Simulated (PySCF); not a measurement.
ClK, charge -1, doublet, at the geometry of the source list (a state made from the parent by changing its charge; the spin is typed, not shown lowest), with bond 1-2 at 2.2 times its length.

Here is a job for PySCF.
```python
from pyscf import gto, scf, dft

mol = gto.M(
    atom='''
K    -2.69552000   -2.38068000   -2.53164000
Cl    0.79280000    0.70020000    0.74460000
''',
    basis='6-31g*',
    charge=-1,
    spin=1,
    verbose=4,
)

mf = dft.UKS(mol)
mf.xc = 'pbe0'
mf.kernel()
mo_i, mo_e, stable_i, stable_e = mf.stability(internal=True, external=False, return_status=True, nroots=6, tol=1e-6)
print('internally stable:', stable_i, ' externally stable:', stable_e)
if not stable_i:
    umf = mf.copy()
    umf.scf_summary = {}
    umf.kernel(umf.make_rdm1(mo_i, mf.mo_occ))
mf.analyze()
```

Problem. Give the total energy at the level PBE0/6-31G* (PySCF).

Solution. -1059.7970 Eh

Problem. What <S^2> does PBE0/6-31G* give?

Solution. 0.750

Problem. What is the computed HOMO energy (PBE0/6-31G*)?

Solution. -0.66 eV

These values belong to the state on which the SCF converged, which isn't shown to be the lowest.

Problem. Roughly what does it cost on one core?

Solution. roughly 16 core-seconds.
